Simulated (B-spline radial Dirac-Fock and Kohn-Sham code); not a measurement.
**How the binding energies of Sg⁷⁷⁺ add up**

System: the Sg⁷⁷⁺ ion, [Ar] 3d10 4s1 (predicted ground configuration); nuclear rms radius 5.9666 fm (A = 269).

Calculated with a radial atomic solver, using Dirac-Fock (average of configuration) total-energy differences with a finite nucleus, the Breit interaction including its frequency dependence, and self-energy and vacuum-polarisation corrections. Electron correlation is not included. Energies are counted from the vacuum level. Subshells whose hole state is unreliable or did not converge are left out.

All terms are in eV, carry their sign (relaxation lowers the binding energy) and add up to the binding energy; ⟨r⟩ is the mean radius of the orbital in the initial state.

```tsv
subshell	−ε (Koopmans)	relaxation	Gaunt	retardation	QED	binding energy	⟨r⟩ (bohr)
K	171775.0	-70.19	-878.29	84.35	-430.43	170480.5	0.011
L1	38622.6	-25.65	-118.96	9.94	-79.32	38408.6	0.045
L2	37635.6	-29.50	-195.86	15.39	-13.33	37412.3	0.035
L3	29610.9	-21.18	-113.11	29.23	-11.99	29493.8	0.047
M2	13595.5	-4.99	-44.84	3.06	-4.00	13544.7	0.107
M3	11576.5	-3.19	-25.86	6.94	-3.88	?	0.127
M4	10937.5	-4.82	-20.52	2.27	0.78	10915.2	0.109
M5	10564.2	-4.08	-15.13	2.49	-0.05	10547.4	0.114
N1	6965.9	-0.35	-10.42	1.22	-6.74	6949.6	0.228
```

Question: Which binding energy belongs in the row of M3?

Answer: 11550.6 eV, the sum of the terms in that row (to rounding).

For the deepest level, K (1s), the Breit terms make up -0.466 % of the binding energy, QED -0.252 % and orbital relaxation -0.041 %.

Spin-orbit splittings: 2p 7918.5 eV, 3p 1994.1 eV, 3d 367.8 eV.

Going to the tabulated ground configuration of the next ion removes an electron from N1 (4s), computed at 6949.6 eV. NIST lists 6950 ± 120 eV as the ionisation energy of this species (theoretical), +0.37 eV from the computed value, within the stated uncertainty.
